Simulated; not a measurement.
Computed with an electronic-structure code on PBE0-D4/def2-TZVP structures; ΔE is electronic, products minus reactants. CCSD(T)/CBS is the MP2 limit (def2-TZVPP, def2-QZVPP) plus CCSD(T) − MP2 in def2-TZVPP, frozen cores. Functionals use def2-TZVPP. For Ga, Se outer-core shells are correlated without core-valence functions, which leaves a few kJ/mol of doubt a bond. Scalar relativity is left out up to krypton. Each species was taken in one conformer, which may not be the lowest.

Consider the redistribution: `S[SiH2][SeH]` + `C[SiH2][GaH2]` → `C[SiH2][SiH2]S` + `[GaH2][SeH]`.

```
         species  B97M-V energy (Eh)
  `S[SiH2][SeH]`         -3091.10565
 `C[SiH2][GaH2]`         -2256.23588
`C[SiH2][SiH2]S`         -1019.93082
   `[GaH2][SeH]`         -4327.42905
```

Q: Work out ΔE.

A: ΔE = (-1019.93082) + (-4327.42905) − (-3091.10565) − (-2256.23588) = -0.01834 Eh = -11.5 kcal/mol. CCSD(T)/CBS gives -10.9 kcal/mol.

Largest T1 diagnostic among the species: 0.012.

Leaving LDA and LC-ωPBE aside and taking each functional with its dispersion term where it has one, the values, not all of them listed here, spread over 1.4 kcal/mol, from r2SCAN-D4 to ωB97M-V. At CCSD(T), def2-SVP lies −2.5 kcal/mol from the extrapolated value and def2-TZVPP −0.6 kcal/mol.

Wall times of runs on species here (5 to 12 atoms): LC-wPBE/def2-TZVPP single point (3 runs), 3 to 4 s each; r2SCAN-D4/def2-TZVPP single point (4 runs), 3.5 to 8 s each; MP2/def2-QZVPP single point (4 runs), 11 to 33 s each; PBE0-D4/def2-TZVP vibrational analysis (4 runs), 51 s to 3 min each. They ran on 2 to 4 threads of Arm Neoverse V1 (where recorded). Some hosts were shared, and the program was a development build.
